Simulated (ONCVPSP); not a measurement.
## Plane-wave convergence, ONCV potential for Th

thorium, optimised norm-conserving Vanderbilt (ONCV), made with ONCVPSP 4.0.1 (PBEsol, fully relativistic). Core [Xe] 4f14 5d10, reference 6s2 6p6 6d2 7s0.5 (charge +1.5). Waves: 6s+7s: rc 2.80 bohr, ncon 4, nbas 8, qcut 5.6 1/bohr, 2 projectors; 6p: rc 2.55 bohr, ncon 3, nbas 7, qcut 4.4 1/bohr, 2 projectors, debl 0.5 Ha; 6d: rc 2.75 bohr, ncon 5, nbas 8, qcut 3.4 1/bohr, 2 projectors, debl 0.4 Ha; f scattering state at 0.06 Ha: rc 2.15 bohr, ncon 4, nbas 9, qcut 5.9 1/bohr, 1 projector. Local part: polynomial inside 1.75 bohr (lpopt 5, dvloc0 1 Ha). Core correction: Teter function, fcfact 4.75, rcfact 1.2.

Open shells are filled in proportion to 2j + 1.

In the p channel the program set the typed energies aside and used -1.125, 0.250 Ha (j = l + 1/2; the other j can differ). In the d channel the program set the typed energies aside and used -0.421, 0.250 Ha (j = l + 1/2; the other j can differ). In the f channel the program set the typed energies aside and used -0.467 Ha (j = l + 1/2; the other j can differ).

Problem. For each optimised wave give the share of its norm inside rc, the residual kinetic energy above qcut (Ha) and the cutoffs (Ha) for errors of 10, 1, 0.1 and 0.01 mHa per electron.

Solution.

```tsv
wave	norm inside rc	residual KE	10 mHa	1 mHa	0.1 mHa	0.01 mHa
6s	0.985	1.4e-08	6.0	8.5	10.4	11.9
7s	0.207	4.1e-08	5.8	8.7	10.8	12.7
6p j=3/2	0.844	1.7e-05	2.9	6.2	8.3	14.4
p projector 2 j=3/2	0.075	4.0e-05	2.9	6.4	8.9	17.6
6p j=1/2	0.921	5.6e-06	4.0	5.1	6.1	8.6
p projector 2 j=1/2	0.090	3.2e-05	3.6	5.0	8.1	18.8
6d j=5/2	0.507	2.7e-04	3.1	4.2	14.3	27.7
d projector 2 j=5/2	0.220	2.3e-04	3.4	4.5	11.5	35.3
6d j=3/2	0.549	2.1e-04	3.3	4.5	13.6	27.7
d projector 2 j=3/2	0.215	2.3e-04	3.6	5.0	8.9	27.6
f projector 1 j=7/2	0.812	3.9e-03	16.0	38.8	74.8	97.1
f projector 1 j=5/2	0.828	4.2e-03	16.1	45.2	75.2	98.2
```

The occupied waves need 8.7 Ha and 14 Ha for 1 and 0.1 mHa. The cutoffs count occupied waves only; projector 1 of the f channel, the hardest unoccupied one, needs 45 Ha at the loose tolerance. Note: no bound ghost flagged; GHOST(+) flagged for s at 34.9 eV.

Time and hardware: the ONCVPSP run behind this took 13 s on one thread (processor not recorded).
